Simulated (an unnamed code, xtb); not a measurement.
C5H5F2N: which of two isomers lies lower

We compare I, `Cc1c[nH]c(F)c1F`, a singlet, with II, `Cc1[nH]c(F)cc1F`, a singlet. Both are isolated molecules in the gas phase, relaxed with PBE-D3(BJ)/def2-SVP.

Q: Which of the two would you expect CCSD(T)/def2-SVP + ΔMP2/def2-TZVPP electronic energies to favour?

A: Structure II; the calculation gives E(II) − E(I) = −0.170 eV.

The same difference at several levels:

| level | geometry | E(II) − E(I) (eV) | departure from the last row (eV) | job, with rough time for the two |
| --- | --- | --- | --- | --- |
| GFN2-xTB | GFN2-xTB | −0.178 | −0.008 | optimisation |
| HF/STO-3G | GFN2-xTB | −0.174 | −0.004 | single point, 0.4 s |
| r2SCAN-D4/def2-SVP | GFN2-xTB | −0.204 | −0.034 | single point, 3.8 s |
| PBE-D3(BJ)/def2-SVP | PBE-D3(BJ)/def2-SVP | −0.194 | −0.023 | optimisation, 15 s |
| HF/def2-SVP | PBE-D3(BJ)/def2-SVP | −0.216 | −0.046 | part of the CCSD(T) run |
| MP2/def2-SVP | PBE-D3(BJ)/def2-SVP | −0.190 | −0.019 | part of the CCSD(T) run |
| CCSD(T)/def2-SVP | PBE-D3(BJ)/def2-SVP | −0.182 | −0.012 | single point |
| CCSD(T)/def2-SVP + ΔMP2/def2-TZVPP | PBE-D3(BJ)/def2-SVP | −0.170 |  | single point, 81 s |

As drawn, both hold the same kinds of bond in the same numbers.

None of the levels shown reverses the order. The largest departure from CCSD(T)/def2-SVP + ΔMP2/def2-TZVPP is that of HF/def2-SVP, 0.046 eV. The last row adds to CCSD(T) the change of the MP2 difference between the two basis sets, here +0.012 eV.

With thermal terms from frequencies at re-optimised GFN2-xTB minima (ideal gas, soft modes damped towards free rotors, one conformer each, 298.15 K, 1 atm): the zero-point term adds +0.003 eV; ΔH is −0.171 and ΔG −0.161 eV.

The correlated steps freeze 8 core orbitals. Codes used: unnamed code, xtb 6.7.1; the last row on 4 threads of Arm Neoverse V1 on a shared host.

Wall times with 13 atoms in the input: unnamed code (10 runs), 0.2 to 33 s each. They ran on 4 threads of Arm Neoverse V1. Each time covers all that its run computed. The machines were shared, and the unnamed code was a development build.
